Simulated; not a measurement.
A set of 12 reactions (ligand exchange), with CCSD(T)/CBS values in kJ/mol:

```json
{"reaction": "`F[CH2][SnH2][F]` + `OC(F)(F)F` → `[F][SnH2][O]C(F)(F)F` + `CF`", "ΔE": "-77.3"}
{"reaction": "`[F][GaH2]` + `BN` → `B[NH][GaH2]` + H–F", "ΔE": "49.6"}
{"reaction": "`C[CH2][InH][NH2]` + HCl → `[NH2][InH][Cl]` + `CC`", "ΔE": "-153.5"}
{"reaction": "`B[SiH](F)CC` + HI → `B[SiH](F)I` + `CC`", "ΔE": "-107.8"}
{"reaction": "`O[SiH2][SiH]([SiH3])Cl` + `CCB(O)O` → `CCB(O)O[SiH3]` + `O[SiH2][SiH2]Cl`", "ΔE": "-81.2"}
{"reaction": "`[NH2][GeH2][NH][GeH2][NH2]` + `N[SiH](N)F` → `[NH2][GeH2][NH][SiH](N)F` + `[NH2][GeH2][NH2]`", "ΔE": "-1.7"}
{"reaction": "`[AlH2][I]` + `C/N=C/[SeH]` → `C/N=C\\[Se][AlH2]` + HI", "ΔE": "35.6"}
{"reaction": "`F[SiH2]N[SiH3]` + `[OH][In]([SH])[Cl]` → `[SiH3][O][In]([SH])[Cl]` + `N[SiH2]F`", "ΔE": "-49.2"}
{"reaction": "`C[CH2][Mg][NH2]` + H–F → `C[CH2][Mg][F]` + NH₃", "ΔE": "-125.8"}
{"reaction": "`C[NH][Hf]([OH])([NH]C)[NH]C` + CH₃NH₂ → `C[NH][Hf]([NH]C)([NH]C)[NH]C` + H₂O", "ΔE": "66.6"}
{"reaction": "`NB1C[SiH2]1` + HI → `IB1C[SiH2]1` + NH₃", "ΔE": "48.5"}
{"reaction": "`O[SiH](O)C[SiH](F)F` + `C[SiH](O)O` → `C[SiH](O)O[SiH](O)O` + `C[SiH](F)F`", "ΔE": "-126.9"}
```

Computed with an electronic-structure code on PBE0-D4/def2-TZVP structures; ΔE is electronic, products minus reactants. CBS: MP2 limit from def2 TZ/QZ plus the TZ coupled-cluster correction, frozen cores. This one scheme is used for every species. Double bonds are as drawn, so ΔE can hold a change between cis and trans. Functionals use def2-TZVPP. B3LYP here is the variant with VWN-RPA as its local correlation; programs differ in this. Elements past krypton have def2 core potentials. For Ga, Ge, Hf, I, In, Mg, Se, Sn outer-core shells are correlated without core-valence functions, which leaves a few kJ/mol of doubt a bond. Scalar relativity is left out up to krypton. One conformer a species, not always the lowest. Close contacts that the SMILES don't draw, and that count in the energies: I···B 2.62 Å in `B[SiH](F)I`.

**Question.** Give the mean, mean absolute and largest difference (level minus CCSD(T)/CBS, kJ/mol) for: PBE-D4, r2SCAN-D4, B3LYP-D4, ωB97X-V, ωB97M-V, PBE, PBE0, HF/def2-TZVPP, CCSD/def2-TZVPP, CCSD(T)/def2-TZVPP, HF/def2-QZVPP, SCS-MP2/def2-QZVPP, MP2/CBS(def2), CCSD/CBS(def2). (An estimate is asked.)

**Answer.** The calculation gave: 
```tsv
level	mean	mean absolute	largest
PBE-D4	4.7	9.7	27.0
r2SCAN-D4	1.4	6.2	17.2
B3LYP-D4	1.8	5.1	15.6
ωB97X-V	3.8	6.6	16.4
ωB97M-V	3.1	5.4	15.0
PBE	5.8	10.3	26.2
PBE0	4.8	8.7	18.0
HF/def2-TZVPP	0.7	20.8	-37.6
CCSD/def2-TZVPP	2.4	4.4	15.2
CCSD(T)/def2-TZVPP	1.7	2.1	7.8
HF/def2-QZVPP	-0.1	21.8	-37.2
SCS-MP2/def2-QZVPP	-1.2	4.0	-12.5
MP2/CBS(def2)	-2.6	3.4	-13.4
CCSD/CBS(def2)	0.7	3.1	7.4
```

The largest T1 diagnostic in the set is 0.015, for `[OH][In]([SH])[Cl]` (customary mark 0.02).

CCSD(T)/CBS is a level of theory with its own doubt, and the functionals carry their triple-zeta basis error, so these figures describe this set and don't rank the functionals.

Wall-clock times of runs on species here (2 to 25 atoms): PBE-D4/def2-TZVPP single point (43 runs), 0.2 to 23 s each on 2 to 4 threads, plus one NVIDIA H100 GPU for 7 of the runs; B3LYP-D4/def2-TZVPP single point (43 runs), 0.25 to 37 s each on 2 to 4 threads, plus one NVIDIA H100 GPU for 7 of the runs; B97M-V/def2-TZVPP single point (31 runs), 0.45 to 15 s each on 2 to 4 threads, plus one NVIDIA H100 GPU for 2 of the runs; CCSD(T)/def2-QZVPP single point (12 runs), 0.75 s to 4.8 min each on 2 to 4 threads, plus one NVIDIA H100 GPU for 3 of the runs; PBE0-D4/def2-TZVP relaxation (43 runs), 0.65 s to 6.1 min each on 2 to 4 threads, plus one NVIDIA H100 GPU for 10 of the runs; PBE0-D4/def2-TZVP vibrational analysis (29 runs), 0.8 s to 4.5 min each on 2 to 4 threads, plus one NVIDIA H100 GPU for one of the runs. They ran on various AMD EPYC, Arm Neoverse and Intel Xeon processors (where recorded). Some hosts and some GPUs were shared with other jobs. The program was a development build.
